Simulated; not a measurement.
Q: The table gives one normalised radial function P(r) = r R(r) of Lr42+ in [Kr] 4d10 4f14 5s1 (r in bohr). Calculated with a radial shooting solver on a logarithmic mesh with Libxc functionals: non-relativistic Kohn-Sham, LDA (Slater exchange, Perdew-Wang correlation), spin-unpolarised, spherical densities, point nucleus; relativity is left out, which matters for an element this heavy.

r	P
0.0005603	0.0000
0.0008425	0.0000
0.001267	0.0000
0.001905	0.0000
0.002888	0.0000
0.004343	0.0000
0.006531	0.0001
0.009822	0.0006
0.01477	0.0027
0.02221	0.0113
0.0334	0.0444
0.05063	0.1580
0.07614	0.4620
0.1145	1.0683
0.1722	1.8003
0.259	1.9949
0.3894	1.2731
0.5856	0.3742
0.8877	0.0316
1.335	0.0004
2.007	0.0000

Which n and l does it have? It may be an empty orbital.

A: n = 4, l = 3: the number of nodes gives n - l - 1 = 0, the rise at small r (about r^(l+1)) gives l, and the extent must fit the shell. The curve is that of 4f. 4f: eigenvalue -2119.2 eV, 0 radial nodes, <r> = 0.275 bohr, 90 % of the charge inside 0.415 bohr.

Cost: the run behind this took 0.09 s of wall time on one thread (processor not recorded).
